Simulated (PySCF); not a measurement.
**Broadened absorption spectrum of C6H10O**

Compound: C₆H₁₀O.
SMILES: `C=C[C@@H](C)C(C)=O`

Method: PySCF 2.14.0, density-fitted response routines, TDDFT PBE0/def2-SVPD, vertical, gas phase, core orbitals frozen in the response. Isolated species at its GFN2-xTB geometry (one conformer only). Torsions of this conformer, `[CH2:1]=[CH:2][C@@H:3]([CH3:4])[C:5]([CH3:6])=[O:7]`: C1–C2–C3–C4 130°, C2–C3–C5–C6 85°.

Broadening: Gaussians 0.3 eV wide at half height, area fixed by f = 4.319×10⁻⁹ ∫ε dν̃. The width is an assumption, not a result. The curve ends short of the highest state used, and states not computed would add to its high-energy end.

E (eV), ε (L mol⁻¹ cm⁻¹) and a bar:
```
     3.85          1 
     3.92          8 
     3.99         37 
     4.06        120 
     4.13        292 #
     4.20        524 ##
     4.26        680 ##
     4.33        696 ##
     4.40        526 ##
     4.47        295 #
     4.54        122 
     4.61         37 
     4.68          8 
     4.75          1 
     4.82          0 
     4.89          0 
     4.95          0 
     5.02          0 
     5.09          0 
     5.16          0 
     5.23          0 
     5.30          0 
     5.37          0 
     5.44          0 
     5.51          0 
     5.57          0 
     5.64          0 
     5.71          0 
     5.78          4 
     5.85         28 
     5.92        148 
     5.99        587 ##
     6.06       1734 ######
     6.13       3851 ############
     6.20       6530 #####################
     6.26       8452 ###########################
     6.33       9403 ##############################
     6.40       8776 ############################
     6.47       6968 ######################
     6.54       4640 ###############
     6.61       2549 ########
     6.68       1183 ####
     6.75        507 ##
     6.82        221 #
```

(1) Where are the band maxima, and which computed states make them?

(2) Coming from long wavelengths, where does ε first pass 100 L mol⁻¹ cm⁻¹?

(3) Does any computed singlet lie in the visible range?

(4) On this curve, what absorbance would a 10⁻⁴ mol/L sample give at 308 nm over a 1 cm path?

Results:

(1) 288 nm (4.30 eV), ε about 710, made up of S1 (100%); 196 nm (6.34 eV), ε about 9400, made up of S2 (64%) and S3 (36%) (ε in L mol⁻¹ cm⁻¹; maxima over ε = 5, shares over 10%). The states used: S1 4.30 eV (f 0.0080); S2 6.27 eV (f 0.076); S3 6.45 eV (f 0.055); S4 6.71 eV (f 0.0024); S5 7.35 eV (f 0.0025); S6 7.42 eV (f 0.011).

(2) At about 306 nm (4.05 eV), 0.25 eV below S1.

(3) No computed singlet lies in the visible range (380 to 750 nm); the lowest, at 288 nm, stands 1.04 eV above its violet end (3.26 eV).

(4) 308 nm is 4.025 eV, where ε is about 70 L mol⁻¹ cm⁻¹, so A = ε c l ≈ 0.007 (Beer–Lambert, with the gas-phase spectrum and the assumed width).

The TDDFT PBE0/def2-SVPD run behind this (17 atoms in its input) took 29 s on one thread of Arm Neoverse V2, with a peak memory of 0.85 GiB. The host was shared with other jobs, which can slow a run.
